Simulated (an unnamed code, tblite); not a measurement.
Species of one formula, C$_{8}$H$_{16}$Br$_{4}$O$_{2}$V (doublet), each relaxed with PBE-D4/def2-SVP in the unnamed code.

The xTB rows come from tblite. Single mean-field runs in def2-TZVP are fitted with def2-universal-jkfit.

Run but left out: MP2/def2-TZVP (A: ⟨S²⟩ 0.99, where a pure state has 0.75).

A: At MP2/def2-TZVP the charge 0 doublet is spin-contaminated (final ⟨S²⟩ up to 0.99, 0.75 for a pure state). B: At MP2/def2-TZVP the charge 0 doublet is spin-contaminated (final ⟨S²⟩ up to 1.01, 0.75 for a pure state).

Other spin states weren't relaxed.

A: cis-V(THF)2Br4 (C8H16Br4O2V)

```xyz
31

Br   -0.355   -1.260   -3.901
Br    0.476    2.135   -3.496
Br    2.374   -0.410   -1.886
Br   -2.315    0.862   -1.812
C    -0.515    1.622    0.771
C     0.314    2.319    1.840
C     1.208    3.228    0.987
C     1.553    2.332   -0.198
C     0.499   -1.763    0.384
C    -0.350   -2.708    1.222
C    -1.227   -3.365    0.147
C    -1.551   -2.193   -0.773
O     0.409    1.429   -0.337
O    -0.399   -1.296   -0.663
V     0.033    0.255   -2.111
H    -0.918    0.630    1.054
H    -1.363    2.246    0.413
H    -0.317    2.870    2.565
H     0.927    1.585    2.405
H     0.638    4.119    0.649
H     2.113    3.584    1.516
H     1.677    2.863   -1.162
H     2.448    1.698   -0.026
H     0.889   -0.875    0.918
H     1.358   -2.276   -0.100
H     0.268   -3.428    1.793
H    -0.975   -2.141    1.946
H    -0.649   -4.140   -0.398
H    -2.141   -3.842    0.551
H    -1.665   -2.460   -1.842
H    -2.445   -1.617   -0.455
```

B: trans-V(THF)2Br4 (C₈H₁₆Br₄O₂V)

```xyz
31

Br   -1.808    1.560    0.564
Br    1.737   -1.604   -0.655
Br   -0.907   -1.616    1.597
Br    0.969    1.656   -1.522
C     0.687    1.332    2.746
C     1.915    1.427    3.641
C     3.032    1.700    2.624
C     2.647    0.779    1.474
C    -1.978    0.066   -2.427
C    -2.403   -0.905   -3.518
C    -2.545   -2.224   -2.745
C    -1.358   -2.176   -1.796
O     1.187    0.753    1.502
O    -1.187   -0.750   -1.502
V    -0.028   -0.016   -0.036
H    -0.113    0.665    3.124
H     0.251    2.325    2.510
H     1.810    2.220    4.407
H     2.092    0.463    4.165
H     3.012    2.761    2.298
H     4.047    1.478    3.011
H     2.954    1.134    0.471
H     3.010   -0.261    1.617
H    -1.327    0.901   -2.756
H    -2.826    0.484   -1.844
H    -3.338   -0.582   -4.015
H    -1.612   -0.990   -4.293
H    -3.498   -2.243   -2.176
H    -2.516   -3.121   -3.394
H    -1.499   -2.689   -0.824
H    -0.407   -2.527   -2.250
```

Task: Estimate which lies lowest at each level, and how far above it the others are (kJ/mol).

Result: 
```csv
level,A,B
GFN1-xTB,0.0,20.9
GFN2-xTB,0.0,7.2
HF/STO-3G,34.7,0.0
HF/def2-TZVP,30.3,0.0
PBE-D4/def2-SVP,0.0,0.8
PBE-D4/def2-TZVP,1.5,0.0
r2SCAN-D4/def2-TZVP,3.1,0.0
PBE0-D4/def2-SVP,2.8,0.0
PBE0-D4/def2-TZVP,4.6,0.0
ωB97M-V/def2-TZVP,2.3,0.0
```
Point groups (tolerance 0.1 Å): A not assigned, B C2. A and B have the same bonds, so they are conformers or stereoisomers.

Timing (inputs of 31 atoms), wall time on AMD EPYC 7R13: PBE-D4/def2-SVP single point in the unnamed code (2 runs), 7.5 s each on one NVIDIA H100 GPU, with 4 threads; r2SCAN-D4/def2-TZVP single point in the unnamed code (2 runs), 11 to 12 s each on one NVIDIA H100 GPU, with 4 threads; PBE-D4/def2-TZVP single point in the unnamed code (2 runs), 9 to 15 s each on one NVIDIA H100 GPU, with 4 threads; MP2/def2-TZVP single point in the unnamed code (2 runs), 16 to 21 s each on one NVIDIA H100 GPU, with 4 threads; wB97M-V/def2-TZVP single point in the unnamed code (2 runs), 31 to 33 s each on one NVIDIA H100 GPU, with 4 threads. The times give a sense of scale, and aren't a controlled comparison. The hosts and some GPUs were shared, so the times are rough. The unnamed code was a development build.
